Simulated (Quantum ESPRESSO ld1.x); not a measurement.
Results of a calculation; reference values are marked as such.
Question: The mean radii <r> (bohr) of the occupied orbitals of an atom or ion are listed with their occupations. Level of theory: Dirac Kohn-Sham, revPBE, spin-unpolarised, spherical densities, point nucleus (ld1.x of Quantum ESPRESSO 7.5).

| orbital | occ. | <r> |
|---|---|---|
| 1s1/2 | 2 | 0.01528 |
| 2s1/2 | 2 | 0.06355 |
| 2p1/2 | 2 | 0.05196 |
| 2p3/2 | 4 | 0.06126 |
| 3s1/2 | 2 | 0.1652 |
| 3p1/2 | 2 | 0.1559 |
| 3p3/2 | 4 | 0.1728 |
| 3d3/2 | 4 | 0.1498 |
| 3d5/2 | 6 | 0.1548 |
| 4s1/2 | 2 | 0.3630 |
| 4p1/2 | 2 | 0.3632 |
| 4p3/2 | 4 | 0.3982 |
| 4d3/2 | 4 | 0.4000 |
| 4d5/2 | 6 | 0.4110 |
| 4f5/2 | 6 | 0.4149 |
| 4f7/2 | 8 | 0.4207 |
| 5s1/2 | 2 | 0.7892 |
| 5p1/2 | 2 | 0.8347 |
| 5p3/2 | 4 | 0.9200 |
| 5d3/2 | 4 | 1.096 |
| 5d5/2 | 6 | 1.131 |
| 6s1/2 | 2 | 1.855 |
| 6p1/2 | 2 | 2.115 |

Name the element and its charge. Open shells, if any, fill j = l - 1/2 first.

Answer: Z = 85, astatine, charge +3: At3+ in [Hg] 6p2. The 1s radius gives Z: for a bare nucleus <r> = (2 gamma + 1)/(2Z) with gamma = sqrt(1 - (Z/c)^2), 0.01511 bohr for Z = 85, and screening makes it slightly larger (0.01528 here). The occupations add up to 82, and the charge is Z minus that.

Timing: the run behind this took 1.3 s (wall time) on one thread (processor not recorded).
